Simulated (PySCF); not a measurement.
The PySCF input:
```python
from pyscf import gto, scf, dft

mol = gto.M(
    atom='''
C     0.06015742    0.70059241   -0.00131411
N     0.03966195   -0.75172453    0.00299697
H    -0.93451955    1.16943137   -0.01795391
H    -0.46398692   -1.09295311    0.81518120
H    -0.43905591   -1.09816464   -0.82195807
H     0.58603787    1.04291425    0.88931393
H     0.61294631    1.03728935   -0.87767727
''',
    basis='def2-svp',
    verbose=4,
)

mf = dft.RKS(mol)
mf.xc = 'b3lyp'
mf.kernel()
mo_i, mo_e, stable_i, stable_e = mf.stability(internal=True, external=True, return_status=True, nroots=6, tol=1e-6)
print('internally stable:', stable_i, ' externally stable:', stable_e)
if not stable_e:
    umf = mf.to_uhf() if not hasattr(mf, 'xc') else mf.to_uks()
    umf.scf_summary = {}
    umf.kernel(umf.make_rdm1(mo_e, umf.mo_occ))
```

Question: What does this run give for the HOMO-LUMO gap, Mulliken (on the basis functions themselves) charges in atom order, nuclear repulsion energy, dipole moment, number of basis functions, HOMO energy?

Answer: 
The HOMO-LUMO gap is 7.70 eV and the Mulliken (on the basis functions themselves) charges in atom order is C1 0.08, N2 -0.26, H3 -0.01, H4 0.09, H5 0.09, H6 0.01, H7 0.01. The nuclear repulsion energy is 42.1784 Eh, the dipole moment is 1.30 D and the number of basis functions is 53. The HOMO energy comes out as -6.15 eV.
